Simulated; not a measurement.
Species: La. Configuration: [Xe] 5d1 6s2.

Calculated with a radial shooting solver on a logarithmic mesh with Libxc functionals: scalar-relativistic Kohn-Sham, TASK exchange with Perdew-Wang LDA correlation, spin-polarised, spherical densities, finite nucleus; open shells are filled with parallel spins first (spin-orbit coupling, left out, can overturn this in heavy ions); meta-GGA in the generalised Kohn-Sham scheme; Fermi nuclear charge, rms radius 4.855 fm.

Energy parts (eV):
| part | energy |
|---|---|
| total | -231088.69 |
| kinetic | 244393.66 |
| electron-nucleus | -559191.22 |
| Hartree | 89199.89 |
| exchange-correlation | -5491.02 |

Orbitals (lengths in bohr, moments of r in powers of bohr; <r^-3> diverges for s and p1/2; r(max) is where P^2 peaks; r(90%) holds 90 % of the orbital's charge):
orbital  occ.  eigenvalue (eV)   <1/r>  r(90%)   r(max)  <r^-3>
1s down     1        -38817.49   61.98  0.0452  0.01608       -
1s up       1        -38817.48   61.98  0.0452  0.01608       -
2s up       1        -6205.515   14.28   0.166  0.09098       -
2s down     1        -6205.471   14.28   0.166  0.09098       -
2p up       3        -5560.705   13.54   0.154  0.07314    7481
2p down     3        -5560.675   13.54   0.154  0.07314    7481
3s up       1        -1336.389   5.180   0.419   0.2605       -
3s down     1        -1336.370   5.180   0.419   0.2605       -
3p up       3        -1129.621   4.907   0.425   0.2548    1494
3p down     3        -1129.600   4.907   0.425   0.2548    1494
3d up       5        -831.7658   4.648   0.407   0.2101   204.1
3d down     5        -831.7310   4.648   0.407   0.2101   204.1
4s up       1        -274.2347   2.147   0.943   0.6093       -
4s down     1        -274.1832   2.147   0.943   0.6094       -
4p up       3        -206.3412   1.982    1.01   0.6362   318.2
4p down     3        -206.2993   1.981    1.01   0.6362   318.1
4d up       5        -107.3376   1.724    1.16   0.6720   35.67
4d down     5        -107.3016   1.724    1.16   0.6721   35.65
5s up       1         -41.7796  0.8437    2.27    1.419       -
5s down     1         -41.4192  0.8509    2.25    1.415       -
5p up       3         -24.4180  0.7227    2.66    1.593   47.04
5p down     3         -23.7435  0.7352    2.60    1.584   48.96
6s up       1          -4.3366  0.2901    6.33    3.871       -
6s down     1          -3.4486  0.2520    7.10    4.241       -
5d up       1          -3.2560  0.4555    4.70    2.150   2.565

The highest occupied level is 5d up at -3.256 eV. Summed over all electrons, <r^2> = 99.14 bohr^2, which gives a Langevin (diamagnetic) susceptibility term of -78.5 x 10^-6 cm^3/mol. For comparison, the ionisation energy in NIST's Atomic Spectra Database is 5.577 eV (measured). In exact Kohn-Sham theory the highest level is minus the ionisation energy, but local and semilocal functionals leave it too shallow, through self-interaction and a potential that decays too fast; potentials with the right tail come closer. Spin moment in Bohr magnetons: 1. The electron density at the nucleus is 3.656e+05 e/bohr^3 (large components only). The spin density at the nucleus is 3.808 e/bohr^3 (1s 0.147, 2s -0.138, 3s -0.011, 4s 0.312, 5s -3.126, 6s 6.623).

Empty levels of this run are not shown, since the potential may be unsettled where no density lies.

Run time: the run behind this took 0.37 s of wall time on one thread (processor not recorded).
